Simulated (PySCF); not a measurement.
**Magnetic susceptibility: SMILES C[n+]1cocc1Br, [C4H5BrNO]+, charge +1**

Molfile (atoms numbered from 1):
```
C4H5BrNO
     RDKit          3D

 12 12  0  0  0  0  0  0  0  0999 V2000
   -1.6559    0.0394    0.0939 C   0  0  0  0  0  0  0  0  0  0  0  0
   -0.2335   -0.1423    0.0330 N   0  0  0  0  0  0  0  0  0  0  0  0
    0.4506   -1.2672    0.1575 C   0  0  0  0  0  0  0  0  0  0  0  0
    1.7272   -1.0539    0.0479 O   0  0  0  0  0  0  0  0  0  0  0  0
    1.9168    0.2548   -0.1576 C   0  0  0  0  0  0  0  0  0  0  0  0
    0.6913    0.8660   -0.1731 C   0  0  0  0  0  0  0  0  0  0  0  0
    0.2006    2.6414   -0.4063 Br  0  0  0  0  0  0  0  0  0  0  0  0
   -2.0163    0.4732   -0.8406 H   0  0  0  0  0  0  0  0  0  0  0  0
   -2.1436   -0.9174    0.2624 H   0  0  0  0  0  0  0  0  0  0  0  0
   -1.9092    0.7265    0.9034 H   0  0  0  0  0  0  0  0  0  0  0  0
    0.0583   -2.2555    0.3280 H   0  0  0  0  0  0  0  0  0  0  0  0
    2.9148    0.6343   -0.2746 H   0  0  0  0  0  0  0  0  0  0  0  0
  1  2  1  0
  2  3  2  0
  3  4  1  0
  4  5  1  0
  5  6  2  0
  6  7  1  0
  6  2  1  0
  1  8  1  0
  1  9  1  0
  1 10  1  0
  3 11  1  0
  5 12  1  0
M  CHG  1   2   1
M  END
```

Computed with PySCF, GIAO KT3/pcSseg-1 magnetisability, rotational g tensor and spin-rotation constants, non-relativistic, gas phase. Geometry: GFN2-xTB.

The calculation is non-relativistic, which matters for the atoms heavier than Zn. For an ion the centre-of-mass motion in the field is neglected.

Question: How diamagnetic is it, and how anisotropic?

Answer: Isotropic -1227 × 10⁻³⁰ J/T², or -73.9 × 10⁻⁶ cm³/mol; principal values -1564, -1084, -1032 × 10⁻³⁰ J/T², anisotropy 508 × 10⁻³⁰ J/T² (root of half the summed squared differences of the principal values). The susceptibility is in cgs units.

Question: Split it along the inertial axes a, b, c into diamagnetic and paramagnetic parts about the centre of mass, with the quadrupole moment.

Answer: 
| axis | χ (10⁻⁶ cm³/mol) | diamagnetic (10⁻⁶ cm³/mol) | paramagnetic (10⁻⁶ cm³/mol) | summed x² of all electrons (Å²) | quadrupole Θ (D Å) |
| --- | --- | --- | --- | --- | --- |
| a | -64.8 | -420.4 | 355.6 | 205.4 | +12.75 |
| b | -62.6 | -923.1 | 860.5 | 86.9 | +5.43 |
| c | -94.2 | -1240.3 | 1146.1 | 12.2 | -18.18 |

Anisotropies 2χaa − χbb − χcc = +27.2 and 2χbb − χaa − χcc = +33.8 × 10⁻⁶ cm³/mol. Θ is traceless in Buckingham's convention.

Question: And the rotational g tensor?

Answer: 
```tsv
axis	rotational constant (GHz)	g	nuclear part	electronic part
a	3.7337	-0.0199	0.6039	-0.6238
b	1.2481	-0.0054	0.4991	-0.5046
c	0.9409	+0.0160	0.5226	-0.5066
```
Asymmetric top; isotopes 79Br, 12C, 1H, 14N, 16O; no vibrational averaging.

The PySCF run behind this (12 atoms in its input) took 53 s on one thread of Arm Neoverse N1, with a peak memory of 0.67 GiB. The host was shared with other jobs, which can slow a run.
